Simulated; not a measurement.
Calculated with an electronic-structure code (gas phase, PBE0-D4/def2-TZVP geometries, no zero-point term in ΔE). CCSD(T)/CBS adds triple-zeta CCSD(T) − MP2 to the extrapolated MP2 energy (def2 sets, frozen cores). This one scheme is used for every species. Functionals use def2-TZVPP. Triplets are unrestricted, without spin–orbit coupling.

Consider the formal loss of a carbene: `C[Si]1([SiH3])BO1` → `[SiH3][SiH]1BO1` + `[CH2]` (triplet).

`C[Si]1([SiH3])BO1`:

```xyz
12

C     0.438    0.450    1.732
Si   -0.389    0.164    0.082
Si    0.723   -1.387   -1.263
B    -1.873    1.187   -0.535
O    -0.652    1.676   -0.792
H     0.406   -0.465    2.328
H     1.487    0.730    1.601
H    -0.070    1.239    2.290
H     2.164   -1.045   -1.418
H     0.086   -1.438   -2.604
H     0.632   -2.733   -0.633
H    -2.953    1.622   -0.788
```

`[SiH3][SiH]1BO1`:

```xyz
9

Si   -0.721   -1.275    0.754
Si    0.365    0.110   -0.774
B     1.175    1.786   -0.358
O    -0.135    1.799   -0.614
H    -0.070   -2.613    0.725
H    -0.594   -0.696    2.116
H    -2.161   -1.438    0.418
H     0.206   -0.331   -2.186
H     1.937    2.656   -0.080
```

`[CH2]` (triplet):

```xyz
3

C    -0.139   -0.083   -0.224
H    -0.035    0.990   -0.174
H     0.174   -0.907    0.398
```

CCSD(T)/CBS gives +115.1 kcal/mol.

(1) Another level gave +115.9 kcal/mol. Which?
A. ωB97M-V/def2-TZVPP
B. HF/def2-TZVPP
C. r2SCAN-D4/def2-TZVPP
D. CCSD(T)/def2-TZVPP

Largest T1 diagnostic among the species: 0.017.

Results:

(1) A. ωB97M-V 115.9, CCSD(T)/def2-TZVPP 112.0, HF/def2-TZVPP 78.6, r2SCAN-D4 110.2 kcal/mol.

From PBE to PBE0 (25 % exact exchange), in def2-TZVPP and without D4, ΔE moves by −1.7 kcal/mol. In def2-TZVPP, CCSD(T) changes the Hartree–Fock value by +33.5 kcal/mol (the triples alone add +2.8 kcal/mol) and MP2 changes it by +37.2 kcal/mol.

CCSD(T)/CBS has its own doubt, a few kJ/mol and more with outer-core shells, so smaller differences from it don't rank the levels.

Wall times of runs on species here (3 to 12 atoms): PBE0-D4/def2-TZVPP single point (3 runs), 0.5 to 3.3 s each on 2 to 4 threads; r2SCAN-D4/def2-TZVPP single point (3 runs), 0.91 to 6 s each on 2 to 4 threads; B97M-V/def2-TZVPP single point (2 runs), 1.1 to 13 s each on 2 threads; PBE0-D4/def2-TZVP relaxation (3 runs), 2.4 to 39 s each on 2 to 4 threads; PBE0-D4/def2-TZVP vibrational analysis (2 runs), 1.9 s to 1.8 min each on 2 threads; CCSD(T)/def2-TZVPP single point (3 runs), 1 s to 2.2 min each on 2 to 4 threads. They ran on AMD EPYC 7R13 or Arm Neoverse V2. The hosts were shared, and the program was a development build.
